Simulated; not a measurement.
Consider the redistribution: `FC[BH][SnH3]` + `C[SiH](C)I` → `C[SiH](C)[SnH3]` + `FCBI`.

Computed with an electronic-structure code on PBE0-D4/def2-TZVP structures; ΔE is electronic, products minus reactants. CBS: MP2 limit from def2 TZ/QZ plus the TZ coupled-cluster correction, frozen cores. Functionals use def2-TZVPP. B3LYP here is the variant with VWN-RPA as its local correlation; programs differ in this. def2 core potentials past Kr. For I, Sn outer-core shells are correlated without core-valence functions, which leaves a few kJ/mol of doubt a bond. Each species was taken in one conformer, which may not be the lowest.

(1) Is it downhill or uphill in electronic energy at CCSD(T)/CBS, and by how much? (Best estimate.)

(2) What do these levels give: PBE-D4, PBE0-D4, B3LYP-D4, ωB97M-V, r2SCAN, PBE0, HF/def2-TZVPP, CCSD/def2-TZVPP, HF/def2-QZVPP, SCS-MP2/def2-QZVPP, HF/CBS(def2), CCSD/CBS(def2)? (Estimate.)

Largest T1 diagnostic among the species: 0.013.

Answers

(1) Computed: Downhill: ΔE = -0.03 eV.

(2) The calculation gave: PBE-D4 -0.13, PBE0-D4 -0.08, B3LYP-D4 -0.06, ωB97M-V 0.00, r2SCAN -0.06, PBE0 -0.07, HF/def2-TZVPP 0.09, CCSD/def2-TZVPP -0.04, HF/def2-QZVPP 0.09, SCS-MP2/def2-QZVPP -0.02, HF/CBS(def2) 0.09, CCSD/CBS(def2) 0.00 eV.

From PBE to PBE0 (25 % exact exchange), in def2-TZVPP and without D4, ΔE moves by +0.05 eV. In def2-TZVPP, CCSD(T) changes the Hartree–Fock value by −0.16 eV (the triples alone add −0.03 eV) and MP2 changes it by −0.15 eV.

Wall-clock times of runs on species here (7 to 14 atoms): PBE-D4/def2-TZVPP single point (4 runs), 1.7 to 2.8 s each on 2 to 4 threads, plus one NVIDIA H100 GPU for one of the runs; PBE0-D4/def2-TZVP vibrational analysis (2 runs), 85 s to 2.9 min each on 2 to 4 threads. They ran on various AMD EPYC and Arm Neoverse processors. The hosts and some GPUs were shared, and the program was a development build.
